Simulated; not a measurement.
Consider the isomerisation: `[OH][AlH][CH]=S` → `[AlH2][O]C=S`.

Gas-phase electronic energies from the program, PBE0-D4/def2-TZVP geometries. CCSD(T)/CBS is the MP2 limit (def2-TZVPP, def2-QZVPP) plus CCSD(T) − MP2 in def2-TZVPP, frozen cores. DFT in def2-TZVPP. Each species was taken in one conformer, which may not be the lowest.

| level | ΔE (eV) |
| --- | --- |
| BHLYP-D4 | 0.26 |
| HF/def2-TZVPP | 0.20 |

**Question.** What does CCSD(T)/CBS give? (Estimate.)

**Answer.** Computed: +0.41 eV. The listed levels differ from it by -0.15, -0.21 eV.

**Question.** What do rigid-rotor, harmonic-oscillator terms from PBE0-D4/def2-TZVP frequencies (298.15 K, 1 bar) make of the CCSD(T)/CBS value? (An estimate is asked.)

**Answer.** Computed: ΔZPE = -0.06 eV, ΔH = +0.35 eV, ΔS = -1 J/(mol·K), ΔG = +0.35 eV.

Largest T1 diagnostic among the species: 0.018.

Leaving LDA and LC-ωPBE aside and taking each functional with its dispersion term where it has one, the values, not all of them listed here, spread over 0.18 eV, from B97M-V to ωB97M-V. LDA lies −0.07 eV from PBE without D4. At CCSD(T), def2-SVP lies −0.24 eV from the extrapolated value and def2-TZVPP −0.04 eV. In def2-TZVPP, CCSD(T) changes the Hartree–Fock value by +0.18 eV (the triples alone add −0.00 eV) and MP2 changes it by +0.18 eV.

CCSD(T)/CBS has its own doubt, a few kJ/mol and more with outer-core shells, so smaller differences from it don't rank the levels.

Wall times of runs on species here (7 atoms): CCSD(T)/def2-SVP single point (2 runs), 0.8 to 2.2 s each; BHLYP-D4/def2-TZVPP single point (2 runs), 1.1 to 3.2 s each; MP2/def2-QZVPP single point (2 runs), 5.5 to 18 s each; PBE0-D4/def2-TZVP vibrational analysis (2 runs), 33 to 95 s each. They ran on 2 threads of AMD EPYC 9R45 or Arm Neoverse V1. The hosts were shared, and the program was a development build.
